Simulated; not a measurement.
Start from `C=C(F)NC` and change one atom or group to get `C=C(F)BC`.

PBE0-D4/def2-TZVP geometries, multiplicity 1. Each molecule was computed in one conformer, which needn't be the lowest.

```csv
property,`C=C(F)NC`
HOMO energy (PBE0/def2-TZVPP) / eV,-6.20
HOMO–LUMO gap (PBE/def2-TZVPP) / eV,4.97
HOMO energy (PBE/def2-TZVPP) / eV,-5.00
HOMO–LUMO gap (B3LYP/def2-TZVPP) / eV,6.56
HOMO–LUMO gap (PBE0/def2-TZVPP) / eV,7.09
zero-point energy (PBE0-D4/def2-TZVP) / kJ/mol,236.1
```

Problem. What does the change do to each property? (An estimate is asked.)

Solution. Computed: 
```
                                      property  `C=C(F)BC`  shift
            HOMO energy (PBE0/def2-TZVPP) / eV       -7.94  -1.74
           HOMO–LUMO gap (PBE/def2-TZVPP) / eV        3.82  -1.15
             HOMO energy (PBE/def2-TZVPP) / eV       -6.75  -1.75
         HOMO–LUMO gap (B3LYP/def2-TZVPP) / eV        5.52  -1.04
          HOMO–LUMO gap (PBE0/def2-TZVPP) / eV        5.95  -1.14
zero-point energy (PBE0-D4/def2-TZVP) / kJ/mol       219.6  -16.5
```

With PBE0 the HOMO falls by 1.74 eV and the LUMO falls by 2.87 eV, so the gap narrows by about 1.13 eV. PBE moves the HOMO by -1.75 eV and ωB97M-V by -1.75 eV.

B3LYP here is the variant with VWN-RPA as its local correlation; programs differ in this.

Positive LUMOs are unbound, so they and the gaps depend on the basis.

Wall-clock times of runs on species here (11 atoms): PBE0-D4/def2-TZVPP single point (2 runs), 1.1 to 2.2 s each; B97M-V/def2-TZVPP single point (2 runs), 3 to 7.5 s each; PBE0-D4/def2-TZVP relaxation (2 runs), 9 to 26 s each; PBE0-D4/def2-TZVP vibrational analysis (2 runs), 59 s to 1.9 min each. They ran on 4 threads of Intel Xeon 6975P-C (where recorded). Some hosts were shared, so the times are rough. The program was a development build.
